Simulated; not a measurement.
Reactions of `NC[CH2][GeH3]`.

Program: an electronic-structure code. Geometries: PBE0-D4/def2-TZVP. ΔE: electronic, gas phase. CCSD(T)/CBS adds triple-zeta CCSD(T) − MP2 to the extrapolated MP2 energy (def2 sets, frozen cores). This one scheme is used for every species. DFT in def2-TZVPP. Elements past krypton have def2 core potentials. For Ge, Te outer-core shells are correlated without core-valence functions, which leaves a few kJ/mol of doubt a bond. Scalar relativity is left out up to krypton. One conformer a species, not always the lowest.

```json
{"reaction": "`NC[CH2][GeH3]` + `OC[TeH]` → `[GeH3][O]C[TeH]` + `CCN`", "PBE0-D4 (kcal/mol)": "-7.4", "MP2/CBS(def2) (kcal/mol)": "-8.1"}
{"reaction": "`NC[CH2][GeH3]` → `[GeH2]` + `CCN`", "PBE0-D4 (kcal/mol)": "37.2", "MP2/CBS(def2) (kcal/mol)": "40.9"}
{"reaction": "`NC[CH2][GeH3]` + `[CH3][ZnH]` → `[CH3][Zn][CH2][CH2][GeH3]` + NH₃", "PBE0-D4 (kcal/mol)": "-10.6", "MP2/CBS(def2) (kcal/mol)": "-14.4"}
{"reaction": "`NC[CH2][GeH3]` + H₂S → `S[CH2][GeH3]` + CH₃NH₂", "PBE0-D4 (kcal/mol)": "4.1", "MP2/CBS(def2) (kcal/mol)": "4.4"}
{"reaction": "`NC[CH2][GeH3]` + `[CH3][AlH][SH]` → `[CH3][AlH][S][GeH3]` + `CCN`", "PBE0-D4 (kcal/mol)": "-17.0", "MP2/CBS(def2) (kcal/mol)": "-16.2"}
```

Question: Give the CCSD(T)/CBS values in the same order. (An estimate is asked.)

Answer: The calculation gave: -8.0, 36.8, -12.4, 4.8, -15.6 kcal/mol.

Largest T1 diagnostic: 0.014, for `[CH3][ZnH]`.

Wall times of runs on species here: PBE0-D4/def2-TZVP vibrational analysis (11 runs), 2.9 s to 3.3 min each. They ran on 2 to 4 threads of various AMD EPYC and Arm Neoverse processors (where recorded), plus one NVIDIA H100 GPU for one of the runs. Some shared hosts and GPUs; development build.
